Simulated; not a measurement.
The numbers below are computed, except where a source is named.
Coulomb parameter of the 4d shell of the cadmium ion Cd+ in the model configuration [Kr] 4d9 5s1 5p1, as a second difference U = [E(n + 0.25) + E(n - 0.25) - 2 E(n)] / (0.25)^2 with all orbitals relaxed. "Bare": the charge of the atom changes with n. "Screened": the 5p shell takes up the change at fixed total charge, which measures U(4d,4d) + U(5p,5p) - 2 U(4d,5p). Level of theory: scalar-relativistic Kohn-Sham, LDA (Slater exchange, Perdew-Wang correlation), spin-unpolarised, spherical densities, finite nucleus; Fermi nuclear charge, rms radius 4.6087 fm (a radial shooting solver on a logarithmic mesh with Libxc functionals). Estimate both.

Answer. U(bare) = 13.589 eV, U(screened by 5p) = 3.867 eV, against the Slater integral F0(4d,4d) = 20.163 eV with frozen orbitals.

Timing: 5 timed runs behind this took 0.18 to 0.22 s of wall time each (median 0.19 s), on one thread (processor not recorded).
